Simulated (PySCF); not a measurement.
The numbers below are computed, except where a source is named.
**CH7Ge2O3**

CH7Ge2O3 is a small molecule (built as: Ge site whose three back bonds go to OGeH3, OH, OCH3), neutral, doublet. The structure, one conformer, was relaxed in the gas phase by PBE0-D3(BJ)/def2-SVP. No frequency run checks that it is a minimum.

SMILES: C[O][Ge]([OH])[O][GeH3]

```
atom   x (Å)   y (Å)   z (Å)
 Ge1   0.433   0.889   0.776
  O2   1.072  -0.132  -0.522
 Ge3   1.687  -1.809  -0.340
  O4   0.402  -0.159   2.219
  O5  -1.292   1.230   0.449
  C6  -1.750   1.611  -0.823
  H7   2.819  -1.834   0.701
  H8   0.530  -2.734   0.074
  H9   2.216  -2.175  -1.737
 H10  -0.415  -0.053   2.722
 H11  -1.328   0.981  -1.625
 H12  -2.846   1.502  -0.836
 H13  -1.516   2.666  -1.051
```

EPR values by unrestricted B3LYP, IGLO-III on C O, def2-TZVP-core on Ge, pcH-1 on H (-core: s and p functions uncontracted, three tight s functions added).

(1) Predict g and the largest hyperfine couplings. Where does the spin sit?

(2) How do the isotropic couplings move with BHandHLYP?

Answers

(1) g = 1.9976, 2.0004, 2.0036. The spin sits on Ge1 (66 %, bonded to 3 O) by Mulliken populations.
```
atom  isotope  isotropic (MHz)  dipolar, principal values (MHz)
 Ge1     73Ge           -456.5                -39.8, 19.5, 20.3
  O2      17O            -78.8                -34.6, 17.1, 17.5
  O5      17O            -45.0                -54.5, 27.1, 27.5
  O4      17O            -50.2                -38.8, 19.2, 19.6
 H12       1H             15.4                  -2.3, -1.0, 3.3
 H10       1H             -2.7                -10.2, -2.6, 12.8
```

(2) Ge1 -456.5 to -490.1 MHz, O2 -78.8 to -81.2 MHz, O5 -45.0 to -52.7 MHz, O4 -50.2 to -55.6 MHz.

Hyperfine couplings lack scalar relativity, which matters from Cu on.

Time and hardware: two timed runs behind this (inputs of 13 atoms) took 9.2 min of wall time each, on one thread of Arm Neoverse V1. The hosts were shared with other jobs.
